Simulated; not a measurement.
Input (wB97X-V/def2-TZVPD):

Input:
```yaml
crystal:
  periodic: [false, false, false]
  atoms:
    - {symbol: Be, position_ang: [0.80158953, 0.46523350, 0.95117903]}
    - {symbol: Cl, position_ang: [0.85700303, 0.15872987, -1.01800888]}
    - {symbol: Cl, position_ang: [-1.04561233, -0.26819657, 0.79420205]}
basis:
  gaussian:
    orbitals: def2-TZVPD
hamiltonian:
  xc: {name: wB97X-V}
magnetization: {spin_polarized: true, initial_magnetization: 2}
output: {forces: true}
```

End of the output:

```
WARN dft: RAYON_NUM_THREADS=1 ignored (pool sized by the plan → 1); use --threads N
Functional definition: wB97X-V
integrals: 0.06 GiB planned
735 factors; their error is unknown
integrals: 0.09 GiB planned
185 factors; integrals over basis functions are off by at most 3.0e-5 eV
mean field: 0.65 GiB planned
mean field evaluation 1: about -25441.6343 eV, gradient 7.6e0 eV
mean field evaluation 2: about -25442.2739 eV, gradient 4.1e0 eV
mean field evaluation 4: about -25442.4381 eV, gradient 4.2e-1 eV
mean field evaluation 8: about -25442.4809 eV, gradient 7.0e-2 eV
mean field evaluation 16: about -25442.4810 eV, gradient 1.0e-4 eV
mean field -25442.48102045 eV, -934.9939319685 hartree, gradient 2.3e-5 eV, S^2 2.006832; 1 other end points of the search recorded, 0 dependent functions left out
the calculation of the forces begins
reference -25442.48102010 eV, -934.9939319557 hartree; 20, 18 occupied and 94, 96 virtual orbitals, 735 factors
Total energy: -25442.48102010 eV, -934.9939319557 hartree
Atom 0 at     0.801590     0.465234     0.951179 Å, force    -0.017472    -0.010141    -0.020733 eV/Å
Atom 1 at     0.857003     0.158730    -1.018009 Å, force    -0.254881    -0.054083     0.261457 eV/Å
Atom 2 at    -1.045612    -0.268197     0.794202 Å, force     0.272353     0.064223    -0.240725 eV/Å
Dipole moment:    -0.075143    -0.043612    -0.089166 e Å
```
